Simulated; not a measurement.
The structure below was handed to an optimiser as a first guess. Cl5Si2 (intended: SMILES Cl[Si](Cl)[Si](Cl)(Cl)Cl), every atom displaced at random, sigma 0.20 A.

```xyz
7

Cl     1.8864    -1.9320    -0.8809
Si     1.1052    -0.1138    -0.4851
Cl     2.7011     0.8275     0.8055
Si    -1.1005     0.5242    -0.0366
Cl    -1.2793    -0.8853     1.7071
Cl    -1.2088     2.1752     0.0671
Cl    -2.1042    -0.5958    -1.1771
```
Charge 0, spin multiplicity 2.

Calculation: PBE/def2-TZVP, unrestricted as run.

After 11 energy evaluations the energy has fallen by 93.0 kcal/mol and the intended bonds are there. The end point (Cs): minimum.

Final geometry:
```xyz
7

Cl     1.7665    -2.0117    -0.8535
Si     1.3365     0.0032    -0.6561
Cl     2.5640     0.8362     0.7873
Si    -0.9167     0.2272     0.0514
Cl    -1.3039    -0.7022     1.8443
Cl    -1.3268     2.2328     0.2293
Cl    -2.1198    -0.5855    -1.4027
```

At the end point <S²> = 0.75. Bonds are judged by distance (1.2 times the sum of covalent radii, 1.32 for bridging hydrogen, 1.5 where pieces are held stiffly; atoms across a flat four-ring of two O, N, S or halogen bridges, and doubly bridged s-block atoms, are not joined).
